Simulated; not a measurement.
Input (B3LYP-D3(BJ)/def2-TZVP):

Input:
```yaml
crystal:
  periodic: [false, false, false]
  atoms:
    - {symbol: Ga, position_ang: [1.61146684, 0.01291825, -0.00201294]}
    - {symbol: Ga, position_ang: [-1.61532444, -0.00403731, 0.01476281]}
    - {symbol: F, position_ang: [0.00143557, 1.25101629, 0.01045012]}
    - {symbol: Cl, position_ang: [2.35218814, 0.00416353, 1.92436895]}
    - {symbol: Cl, position_ang: [2.32655422, 0.00838337, -1.93827760]}
    - {symbol: F, position_ang: [-0.00424065, -1.24286764, 0.00561664]}
    - {symbol: Cl, position_ang: [-2.33471740, -0.00272963, 1.94911400]}
    - {symbol: Cl, position_ang: [-2.35044047, 0.00797506, -1.91387745]}
basis:
  gaussian:
    orbitals: def2-TZVP
hamiltonian:
  xc: b3lyp
  dispersion: d3bj
relax: {f_tol: 0.002, max_steps: 150}
```

End of the output:

```
2170 factors; their error is unknown
mean field: 3.77 GiB planned
mean field -160298.33270305 eV, -5890.8550727247 hartree, gradient 3.9e-5 eV, S^2 0.000000; 1 other end points of the search recorded, 0 dependent functions left out
the calculation of the forces begins
reference -160298.33304389 eV, -5890.8550852504 hartree; 74, 74 occupied and 232, 232 virtual orbitals, 2170 factors
Total energy: -160298.89894529 eV, -5890.8758817431 hartree
Atom 0 at     1.484999     0.005964    -0.001468 Å, force     0.000124     0.000056     0.000195 eV/Å
Atom 1 at    -1.488268     0.002725     0.014231 Å, force    -0.000125     0.000098     0.000248 eV/Å
Atom 2 at    -0.002947     1.233219     0.009523 Å, force    -0.000151    -0.000082    -0.000174 eV/Å
Atom 3 at     2.426392     0.003419     1.896236 Å, force    -0.000400    -0.000071    -0.000303 eV/Å
Atom 4 at     2.403825     0.010628    -1.910206 Å, force    -0.000174    -0.000020     0.000283 eV/Å
Atom 5 at    -0.000314    -1.224523     0.004752 Å, force     0.000145    -0.000016    -0.000175 eV/Å
Atom 6 at    -2.409558    -0.002067     1.921773 Å, force     0.000410     0.000044    -0.000341 eV/Å
Atom 7 at    -2.427208     0.005458    -1.884697 Å, force     0.000171    -0.000009     0.000268 eV/Å
Dipole moment:     0.000000    -0.000019     0.000206 e Å
```
